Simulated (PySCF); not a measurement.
C₂H₄Cl₂Si, SMILES C(/Cl)=C/[SiH2]Cl.

The structure is a stationary point at PBE0-D3(BJ)/def2-SVP. The structure was generated by enumeration; whether it is a known compound was not checked. The values are those of a single conformer.

Two levels are set side by side: PBE/def2-TZVP (PySCF) and B3LYP/def2-TZVP (PySCF). Same geometry, gas phase. Differences are taken from unrounded values.

```tsv
quantity	B3LYP	PBE	PBE minus B3LYP
orbital gap (eV)	6.33	4.67	-1.66
highest occupied level (eV)	-7.68	-6.76	0.92
lowest empty level (eV)	-1.35	-2.09	-0.74
dipole moment (D)	1.68	1.67	-0.01
mean polarisability (bohr³)	72.8	74.7	2.0
```

Without exact exchange PBE keeps part of each electron's self-repulsion, which lifts occupied levels and narrows the gap. Differences between two approximate levels are no errors against the true value.

Rough cost on one machine, each run with all the roots and properties that it gave: B3LYP against PBE within a factor of 2.
